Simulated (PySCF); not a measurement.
C₂H₃Br₂Cl. Atoms are numbered in the order given.

```xyz
8

C     -1.8282     0.7201     0.0000
C     -0.3402     0.4338     0.0000
Cl     0.5856     1.9639     0.0000
Br     0.1374    -0.6099    -1.6031
Br     0.1374    -0.6099     1.6031
H     -2.0871     1.3012     0.8968
H     -2.3923    -0.2224     0.0000
H     -2.0871     1.3012    -0.8968
```

Geometry optimised at B3LYP-D3(BJ)/def2-SVP.

Level of theory: PBE/def2-TZVP (PySCF).

Atomic charges (e):

| atom | IAO | meta-Löwdin | Löwdin |
|---|---|---|---|
| C1 | … | -0.34 | -0.36 |
| C2 | -0.05 | 0.04 | -0.96 |
| Cl3 | … | -0.04 | 0.36 |
| Br4 | -0.01 | -0.04 | 0.27 |
| Br5 | -0.01 | -0.04 | 0.27 |
| H6 | … | 0.14 | 0.14 |
| H7 | … | 0.14 | 0.14 |
| H8 | … | 0.14 | 0.14 |

Question: Fill in the missing entries. (Estimate from the structure and the level; the computed values follow.)

Answer: 
- C1, IAO: -0.43
- Cl3, IAO: -0.02
- H6, IAO: 0.17
- H7, IAO: 0.17
- H8, IAO: 0.17

Computed Mayer and Wiberg (Löwdin basis) orders of the bonds:
```csv
bond,Mayer,Wiberg
C1–C2,1.00,1.35
C2–Cl3,1.12,1.62
C2–Br4,1.06,1.50
C2–Br5,1.06,1.50
C1–H6,0.94,0.88
C1–H7,0.95,0.88
C1–H8,0.94,0.88
```
